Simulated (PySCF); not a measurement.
C4H9NOSn, SMILES C=[CH][Sn]([NH2])([OH])[CH]=C (GFN2-xTB optimised geometry):

```
16

C      1.696    -1.449    -1.048
C      0.956    -1.154     0.000
Sn    -1.228    -1.154     0.000
N     -2.077     0.707     0.000
O     -1.856    -1.837     1.783
C     -2.193    -2.324    -1.550
C     -3.104    -1.833    -2.363
H      2.777    -1.423    -1.005
H      1.271    -1.724    -1.999
H      1.418    -0.880     0.939
H     -1.415     1.449     0.196
H     -2.777     0.759     0.732
H     -1.605    -2.728     2.014
H     -1.892    -3.361    -1.620
H     -3.578    -2.443    -3.120
H     -3.417    -0.804    -2.310
```

Calculation: PBE0/def2-TZVP, def2 effective core potentials past Kr (PySCF).

What are the frontier orbital energies and the dipole moment?

HOMO-2 -8.02 eV, HOMO-1 -7.65 eV, HOMO -7.24 eV, LUMO -0.73 eV, LUMO+1 -0.33 eV; dipole moment 2.19 D.

On the same geometry PBE/def2-TZVP, def2 effective core potentials past Kr in PySCF gives HOMO-2 -6.78 eV, HOMO-1 -6.17 eV, HOMO -5.83 eV, LUMO -1.65 eV, LUMO+1 -1.32 eV; dipole moment 2.03 D.
